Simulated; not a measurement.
Molecule: AsH, charge 0, multiplicity 3. SMILES: [AsH]
Geometry: optimised at B3LYP-D3(BJ)/def2-TZVP.

Quantity: vertical singlet-triplet gap (E(singlet) - E(triplet); the singlet is one closed-shell determinant, which may describe it poorly; each state is the SCF solution reached for its spin; for the singlet the Hartree-Fock reference is unstable and T1 is 0.012), in kcal/mol. Cores are frozen in MP2, double hybrids, RPA and coupled cluster. Open shells: UHF or UKS. Spin-orbit coupling is left out. Frozen are the shells of the preceding noble gas and the d and f shells that filled before the atom's block. Non-relativistic. Basis-set limits of correlation are two-point, X^-3; Hartree-Fock from the larger set.

```tsv
level	program	vertical singlet-triplet gap (kcal/mol)
HF/aug-cc-pVTZ	unnamed code	43.5
wB97M-V/def2-TZVPD	unnamed code	___
MP2/def2-SVPD	unnamed code	37.1
MP2/def2-QZVPPD	unnamed code	32.5
CCSD/aug-cc-pVTZ	unnamed code	___
CCSD/def2-QZVPPD	unnamed code	28.0
CCSD(T)/CBS(aug-cc-pVTZ,aug-cc-pVQZ)	unnamed code	25.3
```

### Question
Some entries are withheld; supply them.

### Answer

- wB97M-V/def2-TZVPD, vertical singlet-triplet gap (kcal/mol): 28.8
- CCSD/aug-cc-pVTZ, vertical singlet-triplet gap (kcal/mol): 28.3
